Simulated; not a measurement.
The numbers below are computed, except where a source is named.
Task: Species: the curium ion Cm3+. Configuration: [Rn] 5f6 7p1 (not the ground configuration). Level of theory: non-relativistic Kohn-Sham, LDA (Slater exchange, Perdew-Wang correlation), spin-unpolarised, spherical densities, point nucleus; relativity is left out, which matters for an element this heavy (a radial shooting solver on a logarithmic mesh with Libxc functionals). Some entries of the table are withheld. Estimate them.

orbital,occ.,eigenvalue (eV),<r> (bohr)
1s,2,-109719.5,0.01575
2s,2,-19227.65,0.06582
2p,6,-18635.70,0.05546
3s,2,(1),(2)
3p,6,-4647.076,0.1547
3d,10,-4097.444,0.1338
4s,2,-1299.378,0.3461
4p,6,-1161.924,0.3447
4d,10,-904.5706,0.3391
4f,14,(3),0.3225
5s,2,-311.5707,0.7039
5p,6,-256.6735,0.7304
5d,10,-159.6791,0.8014
6s,2,-69.1943,1.532
6p,6,-52.9613,1.690
5f,6,-46.7808,1.071
7p,1,-18.6866,3.788

Result: 
(1) 3s eigenvalue (eV): -4940.305
(2) 3s <r> (bohr): 0.1634
(3) 4f eigenvalue (eV): -546.0930

Time and hardware: the calculation behind this took 0.11 s on one thread (processor not recorded).
